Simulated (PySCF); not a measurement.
# `C#C[C@H](SC)[S@](C)=O`, C5H8OS2

Geometry:
```tsv
atom	x (Å)	y (Å)	z (Å)
C1	-1.186	2.703	0.267
C2	-0.557	1.685	0.201
C3	0.203	0.484	0.078
S4	1.908	0.862	-0.487
C5	2.733	-0.673	0.022
S6	-0.561	-0.670	-1.224
C7	-2.225	-0.747	-0.433
O8	0.051	-1.971	-0.957
H9	-1.736	3.593	0.345
H10	0.264	-0.078	1.012
H11	2.779	-0.721	1.107
H12	2.197	-1.523	-0.388
H13	3.736	-0.627	-0.390
H14	-2.647	0.251	-0.418
H15	-2.128	-1.148	0.570
H16	-2.838	-1.410	-1.035
```

Method: TDDFT wB97X-D/def2-SVPD circular dichroism and optical rotation, one conformer, gas phase (PySCF). Geometry: GFN2-xTB.

The molecule is flexible and this is one conformer; a measurement averages over conformers.

Question: Draw the ECD and absorption spectra from the lowest 16 states, each a Gaussian of half-width 0.3 eV at 1/e height.

Answer: 
```tsv
E (eV)	λ (nm)	Δε (L mol⁻¹ cm⁻¹)	ε (L mol⁻¹ cm⁻¹)
4.77	260	-0.05	4.73
4.87	255	-0.14	23.6
4.97	249	-0.33	95.8
5.07	245	-0.70	315
5.17	240	-1.32	833
5.27	235	-2.32	1770
5.37	231	-3.79	3030
5.47	227	-5.63	4150
5.57	223	-7.30	4580
5.67	219	-8.04	4070
5.77	215	-7.23	2950
5.87	211	-4.87	1790
5.97	208	-1.54	1050
6.07	204	+2.09	895
6.17	201	+5.64	1310
6.27	198	+8.93	2220
6.37	195	+11.51	3410
6.47	192	+12.60	4500
6.57	189	+12.08	5120
6.67	186	+11.60	5170
6.77	183	+13.71	4930
6.87	180	+19.04	4780
6.97	178	+24.24	4840
7.07	175	+24.13	4890
7.17	173	+16.87	4650
7.27	171	+6.25	4030
```
Δε uses R in velocity form, ε uses f in length form. Only the states computed contribute, so the short-wavelength end is incomplete.

The PySCF run behind this (16 atoms in its input) took 3.8 min on one thread of Arm Neoverse N1, with a peak memory of 1.1 GiB. The host was shared with other jobs.
